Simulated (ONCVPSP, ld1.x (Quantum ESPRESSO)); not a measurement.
**Pseudopotentials across the periodic table**

Generated with ld1.x 7.5 (TM, RRKJ, ultrasoft, PAW), atompaw 4.2 or ONCVPSP 4.0.1. The cutoff is in Ry: for ld1.x and atompaw files where the sum of valence levels is converged to 10 mRy in a Bessel basis, for ONCV files where the hardest occupied wave has 1 mHa per electron of residual kinetic energy. The error is the largest all-electron minus pseudo excitation energy over each file’s own test configurations (ionisations up to +4, promotions, holes and added fractions of an electron), all of which were solved. The labels leave out finer settings (local radius, basis sizes, second energies), which also bear on the numbers. Spin-polarised tests are not counted. The rows are a selection from randomly drawn settings: files with unsolved tests, undetermined cutoffs or missed reference levels are left out.

A true bound ghost makes a file unfit for plane-wave use even where its test errors are small: the radial tests pick states by their node count and pass the ghost by.

```tsv
element	potential	cutoff (Ry)	largest error (meV)	bound ghosts
Si	TM, Wu–Cohen, scalar-relativistic, rc 1.25/2.05 (sp), local smoothed, core correction yes, reference 3s2 3p2	50	+89	none
P	ONCV, PBEsol, scalar-relativistic, rc 1.05/0.75 (sp), local smoothed, core correction yes, reference 2s2 2p6 3s2 3p3, qcut 9.4/20.7, projectors 2/3	332	+6.9	none
Ga	ONCV, PBEsol, scalar-relativistic, rc 0.90/0.80/0.90 (spd), local smoothed, core correction yes, reference 3s2 3p6 3d10 4s1.5 4p1.5, qcut 17.6/20.9/15.3, projectors 3/2/1	250	-39	none
Rb	ONCV, PBE, fully relativistic, rc 2.45/2.95/2.30 (spd), local smoothed, core correction yes, reference 4s2 4p6 5s0.75 5p0.25, qcut 4.7/5.7/4.7, projectors 2/2/2	15	-12	none
Pd	ONCV, Wu-Cohen, scalar-relativistic, rc 1.35/1.15/1.40/1.25 (spdf), local smoothed, core correction yes, reference 4s2 4p6 4d9, qcut 9.6/6.8/6.7/9.7, projectors 2/1/1/3	330	+17	f
Au	ONCV, LDA (Perdew-Wang 92), scalar-relativistic, rc 1.45/1.45/1.70 (spd), local smoothed, core correction yes, reference 5s2 5p6 5d10, qcut 11/10.2/7.3, projectors 2/2/2	68	-209	none
Po	ONCV, PBEsol, fully relativistic, rc 1.55/1.55/1.75/1.35 (spdf), local smoothed, core correction no, reference 5s2 5p6 5d10 6s2 6p4, qcut 6.8/8.8/7/8, projectors 3/2/2/3	49	-873	s, f7/2, f5/2
```

(1) Fill in the row for Rh: TM, PBE, scalar-relativistic, rc 1.30/1.30/1.25 (spd), local d, core correction yes, reference 4s2 4p6 4d8 5s0 5p0.

Results:

(1) cutoff 100 Ry, largest error +208 meV, bound ghosts: none.

Cost: 8 timed runs behind this took 1.7 to 9.6 s of wall time each (median 4.3 s), on one thread (processor not recorded).
